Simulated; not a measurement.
Results of a calculation; reference values are marked as such.
All-electron atom: Th+ in [Rn] 5f0.5 6d0.5 7s2 (fractional occupations, a model configuration). Code: a radial shooting solver on a logarithmic mesh with Libxc functionals. Model: scalar-relativistic Kohn-Sham, PBEsol, spin-polarised, spherical densities, point nucleus; open shells are filled with parallel spins first (spin-orbit coupling, left out, can overturn this in heavy ions).

Unscreened Slater integrals over Kohn-Sham orbitals (cm^-1). They are taken over the spin-up orbitals.

F0(6d,6d): 68144
F2(6d,6d): 36075
F4(6d,6d): 24002
F0(6d,5f): 82054
F2(6d,5f): 30370
F4(6d,5f): 17144
G1(6d,5f): 22146
G3(6d,5f): 15679
G5(6d,5f): 11569
F0(6d,7s): 58206
G2(6d,7s): 22121
F0(6d,6p): 80051
F2(6d,6p): 37186
G1(6d,6p): 39261
G3(6d,6p): 24677
F0(5f,5f): 125260
F2(5f,5f): 60870
F4(5f,5f): 39103
F6(5f,5f): 28458
F0(5f,7s): 65146
G3(5f,7s): 5970.1
F0(5f,6p): 111970
F2(5f,6p): 53183
G2(5f,6p): 40509
G4(5f,6p): 29033
F0(7s,7s): 52807
F0(7s,6p): 63932
G1(7s,6p): 6703.6
F0(6p,6p): 105020
F2(6p,6p): 57474

Derived for the open shells (J is the average intra-shell exchange parameter used in DFT+U). 5f: F4/F2 = 0.642, F6/F2 = 0.468, J = (286 F2 + 195 F4 + 250 F6)/6435 = 4996 cm^-1. 6d: Racah B = F2/49 - 5 F4/441 = 464.1 cm^-1, C = 35 F4/441 = 1905 cm^-1, C/B = 4.10, F4/F2 = 0.665, J = (F2 + F4)/14 = 4291 cm^-1.

Cost: the run behind this took 0.42 s (wall time) on one thread (processor not recorded).
